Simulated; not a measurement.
Q: Fm0.7+, 99.3 electrons, occupied as [Kr] 4d10 4f14 5s1.3 5p6 5d10 5f12 6s2 6p6 7s2 (fractional occupations, a model configuration). Calculated with a radial shooting solver on a logarithmic mesh with Libxc functionals: Dirac Kohn-Sham, PBE, spin-unpolarised, spherical densities, finite nucleus; open shells fill j = l - 1/2 first; Fermi nuclear charge, rms radius 5.89 fm (estimated from 0.836 A^(1/3) + 0.57 fm).

Spin-orbit splittings of the eigenvalues, e(l+1/2) - e(l-1/2), with zeta = 2 splitting/(2l+1) and mean radii in bohr:

shell  occ.  splitting (eV)  zeta (eV)  <r> j=l-1/2  <r> j=l+1/2
2p        6            5847       3898      0.03950      0.05089
3p        6            1376      917.5       0.1208       0.1412
3d       10           264.5      105.8       0.1211       0.1270
4p        6           373.7      249.1       0.2759       0.3146
4d       10               ?          ?       0.3083       0.3193
4f       14           18.44      5.270       0.3020       0.3073
5p        6           97.41      64.94       0.5829       0.6636
5d       10           14.50      5.801       0.7241       0.7516
5f       12           2.112     0.6034        1.052        1.089
6p        6           15.28      10.19        1.382        1.656

Estimate the 4d splitting.

A: 66.38 eV (zeta = 26.55 eV).

Run time: the calculation behind this took 0.23 s of wall time on one thread (processor not recorded).
